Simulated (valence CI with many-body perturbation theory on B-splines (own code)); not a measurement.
**E1 line list for Cm89+**

Method: valence CI with perturbative core correlation (CI+MBPT): five valence electrons over a frozen Dirac-Fock core [He], a basis of 9 s, 9 p, 8 d, 6 f, 3 g, 1 h functions for each j, with the one-electron correlation potential Σ1, the two-electron term Σ2, the three-electron term Σ3, Breit, model QED; selected CI, second order for the rest (own B-spline code, finite nucleus).

The last digits are not significant, and no measured levels were compared; by estimate large intervals hold to a few tenths of a per cent, small ones and those within an open d or f shell to about a per cent. Among the levels kept, up to 1400 cm⁻¹ of a level comes from second order outside the variational space, and about a tenth of that is noise between levels of different J, which matters for small intervals.

Lines 51 to 100 of 262 in falling wavelength, among levels below 22120 eV, chosen from the strongest by gf and those to the six lowest levels. Wavelengths and rates use the calculated energies. Electric multipoles are in the length gauge, E1 and E2 with the static RPA response of the core. Weak lines are less certain than strong ones. Lines between different terms over intervals too small for the method are left out, as are lines whose strength nearly cancels. The highest levels of a list are the least certain.

Levels are named by their leading jj configuration (3d3/2^4 stands for four electrons in 3d with j = 3/2), which in mixed levels can hold well under half, so a name can repeat and another be missing. Letters in brackets count levels of one name in rising energy.

```
λ vac (nm)                               Upper                               Lower   A (s⁻¹)  log gf  Branch %
    0.7800  (2s 2p1/2^2 2p3/2 3p3/2) J=5/2 [b]     (2s 2p1/2^2 2p3/2 3s) J=3/2 [b]  2.00e+13    0.04       2.5
    0.7778  (2s 2p1/2^2 2p3/2 3d3/2) J=1/2 [b]      (2s 2p1/2^2 2p3/2 3p1/2) J=1/2  1.39e+13   -0.60       1.3
    0.7776  (2s^2 2p1/2 2p3/2 3p3/2) J=1/2 [a]         (2s^2 2p1/2 2p3/2 3s) J=1/2  1.42e+13   -0.59      42.0
    0.7765  (2s^2 2p1/2 2p3/2 3p3/2) J=3/2 [a]         (2s^2 2p1/2 2p3/2 3s) J=5/2  2.63e+12   -1.02       7.4
    0.7754  (2s^2 2p1/2 2p3/2 3p3/2) J=3/2 [a]         (2s^2 2p1/2 2p3/2 3s) J=1/2  5.46e+12   -0.71      15.4
    0.7749      (2s^2 2p1/2 2p3/2 3p3/2) J=7/2         (2s^2 2p1/2 2p3/2 3s) J=5/2  2.27e+13    0.21      63.9
    0.7745  (2s^2 2p1/2 2p3/2 3d3/2) J=1/2 [a]      (2s^2 2p1/2 2p3/2 3p1/2) J=1/2  1.41e+13   -0.60       1.4
    0.7730  (2s^2 2p1/2 2p3/2 3p3/2) J=5/2 [a]     (2s^2 2p1/2 2p3/2 3s) J=3/2 [a]  2.24e+13    0.08      70.0
    0.7713  (2s^2 2p1/2 2p3/2 3d3/2) J=5/2 [b]      (2s^2 2p1/2 2p3/2 3p1/2) J=5/2  5.06e+12   -0.57       0.1
    0.7708  (2s 2p1/2^2 2p3/2 3p3/2) J=5/2 [a]     (2s 2p1/2^2 2p3/2 3s) J=3/2 [a]  7.17e+12   -0.42       0.4
    0.7695  (2s 2p1/2^2 2p3/2 3p3/2) J=1/2 [a]     (2s 2p1/2^2 2p3/2 3s) J=3/2 [a]  1.52e+13   -0.57       0.9
    0.7687      (2s 2p1/2^2 2p3/2 3p3/2) J=7/2         (2s 2p1/2^2 2p3/2 3s) J=5/2  1.62e+13    0.06       4.7
    0.7685  (2s^2 2p1/2 2p3/2 3p3/2) J=3/2 [a]     (2s^2 2p1/2 2p3/2 3s) J=3/2 [a]  2.37e+12   -1.08       6.7
    0.7684  (2s^2 2p1/2 2p3/2 3d3/2) J=3/2 [b]      (2s^2 2p1/2 2p3/2 3p1/2) J=5/2  3.41e+12   -0.92       0.1
    0.7671  (2s 2p1/2^2 2p3/2 3p3/2) J=3/2 [b]     (2s 2p1/2^2 2p3/2 3s) J=3/2 [b]  1.04e+13   -0.44       1.5
    0.7655          (2s^2 2p1/2^2 3p3/2) J=3/2             (2s^2 2p1/2^2 3s) J=1/2  2.37e+13   -0.08      76.6
    0.7636  (2s^2 2p1/2 2p3/2 3d3/2) J=3/2 [b]  (2s^2 2p1/2 2p3/2 3p1/2) J=3/2 [a]  2.80e+12   -1.01       0.0
    0.7635  (2s^2 2p1/2 2p3/2 3p3/2) J=3/2 [b]     (2s^2 2p1/2 2p3/2 3s) J=3/2 [b]  6.05e+12   -0.67      20.1
    0.7628  (2s 2p1/2^2 2p3/2 3p3/2) J=3/2 [a]         (2s 2p1/2^2 2p3/2 3s) J=5/2  3.61e+12   -0.90       0.2
    0.7627  (2s^2 2p1/2 2p3/2 3d5/2) J=5/2 [b]         (2s 2p1/2^2 2p3/2 3s) J=5/2  2.60e+12   -0.87       0.0
    0.7598  (2s^2 2p1/2 2p3/2 3p3/2) J=5/2 [b]     (2s^2 2p1/2 2p3/2 3s) J=3/2 [b]  1.19e+13   -0.21      34.5
    0.7596  (2s 2p1/2^2 2p3/2 3p3/2) J=3/2 [b]         (2s 2p1/2^2 2p3/2 3s) J=1/2  1.33e+13   -0.34       1.9
    0.7582  (2s^2 2p1/2 2p3/2 3p3/2) J=3/2 [b]         (2s^2 2p1/2 2p3/2 3s) J=5/2  2.21e+12   -1.12       7.3
    0.7571  (2s^2 2p1/2 2p3/2 3p3/2) J=3/2 [b]         (2s^2 2p1/2 2p3/2 3s) J=1/2  7.97e+12   -0.56      26.5
    0.7564  (2s^2 2p1/2 2p3/2 3d3/2) J=1/2 [b]  (2s^2 2p1/2 2p3/2 3p1/2) J=3/2 [a]  4.87e+12   -1.08       0.1
    0.7558  (2s 2p1/2^2 2p3/2 3p3/2) J=1/2 [b]         (2s 2p1/2^2 2p3/2 3s) J=1/2  1.91e+13   -0.48       6.8
    0.7547  (2s^2 2p1/2 2p3/2 3p3/2) J=5/2 [b]         (2s^2 2p1/2 2p3/2 3s) J=5/2  1.23e+13   -0.20      35.7
    0.7505  (2s^2 2p1/2 2p3/2 3p3/2) J=3/2 [b]     (2s^2 2p1/2 2p3/2 3s) J=3/2 [a]  8.83e+12   -0.53      29.4
    0.7504  (2s 2p1/2^2 2p3/2 3p3/2) J=5/2 [a]         (2s 2p1/2^2 2p3/2 3s) J=5/2  1.06e+13   -0.27       0.6
    0.7434  (2s^2 2p1/2 2p3/2 3p3/2) J=1/2 [b]     (2s^2 2p1/2 2p3/2 3s) J=3/2 [b]  1.97e+13   -0.49      42.5
    0.7374  (2s^2 2p1/2 2p3/2 3p3/2) J=1/2 [b]         (2s^2 2p1/2 2p3/2 3s) J=1/2  6.75e+12   -0.96      14.6
    0.7283  (2s 2p1/2^2 2p3/2 3p3/2) J=5/2 [b]     (2s 2p1/2^2 2p3/2 3s) J=3/2 [a]  2.52e+12   -0.92       0.3
    0.2874                (2s^2 2p3/2^3) J=3/2          (2s 2p1/2^2 2p3/2^2) J=1/2  2.09e+11   -2.98       7.2
    0.2773                (2s^2 2p3/2^3) J=3/2          (2s 2p1/2^2 2p3/2^2) J=5/2  2.39e+11   -2.96       8.2
    0.2493          (2s^2 2p1/2^2 4p1/2) J=1/2          (2s^2 2p1/2^2 3d3/2) J=3/2  8.85e+13   -0.78      23.8
    0.2466             (2s^2 2p1/2^2 4s) J=1/2          (2s^2 2p1/2^2 3p3/2) J=3/2  2.46e+14   -0.35      30.9
    0.2370          (2s^2 2p1/2^2 4p3/2) J=3/2          (2s^2 2p1/2^2 3d5/2) J=5/2  4.17e+13   -0.85      26.6
    0.2312        (2s 2p1/2 2p3/2^3) J=3/2 [a]          (2s^2 2p1/2 2p3/2^2) J=1/2  1.11e+12   -2.45       0.7
    0.2288          (2s 2p1/2^2 2p3/2^2) J=5/2          (2s^2 2p1/2^2 2p3/2) J=3/2  4.61e+13   -0.66      99.8
    0.2276        (2s 2p1/2 2p3/2^3) J=3/2 [a]          (2s^2 2p1/2 2p3/2^2) J=5/2  4.88e+12   -1.82       3.3
    0.2268        (2s 2p1/2 2p3/2^3) J=3/2 [a]          (2s^2 2p1/2 2p3/2^2) J=3/2  1.41e+14   -0.36      95.2
    0.2258            (2s 2p1/2 2p3/2^3) J=5/2          (2s^2 2p1/2 2p3/2^2) J=5/2  1.37e+14   -0.20      93.3
    0.2250            (2s 2p1/2 2p3/2^3) J=5/2          (2s^2 2p1/2 2p3/2^2) J=3/2  9.30e+12   -1.37       6.3
    0.2248            (2s 2p1/2 2p3/2^3) J=1/2          (2s^2 2p1/2 2p3/2^2) J=1/2  9.78e+13   -0.83      27.4
    0.2247        (2s 2p1/2 2p3/2^3) J=3/2 [b]          (2s^2 2p1/2 2p3/2^2) J=1/2  9.31e+13   -0.55      26.4
    0.2246             (2p1/2^2 2p3/2^3) J=3/2          (2s 2p1/2^2 2p3/2^2) J=3/2  2.90e+14   -0.06      66.1
    0.2246             (2p1/2^2 2p3/2^3) J=3/2          (2s 2p1/2^2 2p3/2^2) J=1/2  7.01e+13   -0.67      16.0
    0.2244  (2s 2p1/2^2 2p3/2 3p3/2) J=5/2 [b]          (2s^2 2p1/2^2 3p3/2) J=3/2  1.86e+14   -0.07      23.2
    0.2244               (2p1/2 2p3/2^4) J=1/2        (2s 2p1/2 2p3/2^3) J=3/2 [b]  3.92e+14   -0.23      66.3
    0.2243               (2p1/2 2p3/2^4) J=1/2            (2s 2p1/2 2p3/2^3) J=1/2  1.92e+14   -0.54      32.5
```

Run time: the calculation behind this needed 2.7 min on one thread of AMD EPYC 7R43 (Zen 3). The host was shared, so the time is rough.
